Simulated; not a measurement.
Reactions of CH6OSiZn (`O[SiH2][CH2][ZnH]`).

Computed with an electronic-structure code on PBE0-D4/def2-TZVP structures; ΔE is electronic, products minus reactants. CCSD(T)/CBS is the MP2 limit (def2-TZVPP, def2-QZVPP) plus CCSD(T) − MP2 in def2-TZVPP, frozen cores. This one scheme is used for every species. Double bonds are as drawn, so ΔE can hold a change between cis and trans. Functionals use def2-TZVPP. Elements past krypton have def2 core potentials. For Ga, Ge, Te outer-core shells are correlated without core-valence functions, which leaves a few kJ/mol of doubt a bond. Scalar relativity is left out up to krypton. Each species was taken in one conformer, which may not be the lowest. Close contacts that the SMILES don't draw, and that count in the energies: Ga···O 2.24 Å in `O[SiH2][CH2][GaH2]`.

```
                                                                       reaction  ωB97X-V (eV)
`O[SiH2][CH2][ZnH]` + `O/C=[N]/[GaH2]` → `O/C=[N]/[ZnH]` + `O[SiH2][CH2][GaH2]`         -0.10
                       `O[SiH2][CH2][ZnH]` + `NCF` → `FC[NH][ZnH]` + `C[SiH2]O`         -0.14
                                  `O[SiH2][CH2][ZnH]` → `O[SiH]` + `[CH3][ZnH]`          2.26
             `O[SiH2][CH2][ZnH]` + `[OH][GeH3]` → `[ZnH][O][GeH3]` + `C[SiH2]O`         -0.59
              `O[SiH2][CH2][ZnH]` + `CC[TeH]` → `O[SiH2][TeH]` + `CC[CH2][ZnH]`         -0.19
    `O[SiH2][CH2][ZnH]` + `[OH][GaH][Cl]` → `O[SiH2][GaH][OH]` + `Cl[CH2][ZnH]`          2.20
                       `O[SiH2][CH2][ZnH]` + `CNP` → `P[NH][ZnH]` + `CC[SiH2]O`         -0.50
```

(1) Give the CCSD(T)/CBS values in the same order. (Estimate.)

Largest T1 diagnostic: 0.017, for `O/C=[N]/[ZnH]`.

Results:

(1) The program gave: -0.11, -0.13, 2.19, -0.60, -0.15, 2.22, -0.54 eV.

Wall-clock times of runs on species here (4 to 12 atoms): PBE0-D4/def2-TZVPP single point (20 runs), 0.3 to 5.5 s each on 2 to 4 threads; PBE0-D4/def2-TZVP vibrational analysis (17 runs), 6 s to 2.1 min each on 2 to 4 threads, plus one NVIDIA H100 GPU for 2 of the runs. They ran on various AMD EPYC, Arm Neoverse and Intel Xeon processors (where recorded). Some hosts and some GPUs were shared with other jobs. The program was a development build.
